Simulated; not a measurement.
Reaction (formal exchange of groups at the Se–C bond): `[F][Zn][CH2][SeH]` + `[InH3]` → `[SeH][InH2]` + `[CH3][Zn][F]`

Computed with an electronic-structure code on PBE0-D4/def2-TZVP structures; ΔE is electronic, products minus reactants. CBS: MP2 limit from def2 TZ/QZ plus the TZ coupled-cluster correction, frozen cores. DFT in def2-TZVPP. def2 core potentials past Kr. For In, Se outer-core shells are correlated without core-valence functions, which leaves a few kJ/mol of doubt a bond. Scalar relativity is left out up to krypton. Each species was taken in one conformer, which may not be the lowest.

| level | ΔE (kJ/mol) |
| --- | --- |
| r2SCANh | -186.5 |
| r2SCAN0 | -186.8 |

**Question.** What does CCSD(T)/CBS give? (Best estimate.)

**Answer.** The program gave: -184.1 kJ/mol. The listed levels differ from it by -2.4, -2.7 kJ/mol.

Largest T1 diagnostic among the species: 0.016.

The D4 term adds +3.7 kJ/mol with B3LYP and +1.8 kJ/mol with PBE0; it sums over pairs of atoms, weighted by their polarisabilities, and B3LYP, whose exchange is more repulsive, gets the larger term. Leaving LDA and LC-ωPBE aside and taking each functional with its dispersion term where it has one, the values, not all of them listed here, spread over 13.1 kJ/mol, from r2SCAN0-D4 to revPBE-D4.

B3LYP here is the variant with VWN-RPA as its local correlation; programs differ in this.

CCSD(T)/CBS has its own doubt, a few kJ/mol and more with outer-core shells, so smaller differences from it don't rank the levels.

Wall times of runs on species here (4 to 7 atoms): revPBE-D4/def2-TZVPP single point (4 runs), 0.65 to 2.4 s each; PBE0-D4/def2-TZVPP single point (4 runs), 0.75 to 3.1 s each; PBE0-D4/def2-TZVP relaxation (4 runs), 5.5 to 33 s each; PBE0-D4/def2-TZVP vibrational analysis (4 runs), 15 s to 2.5 min each. They ran on 2 to 4 threads of Intel Xeon 6975P-C (where recorded). Some hosts were shared, and the program was a development build.
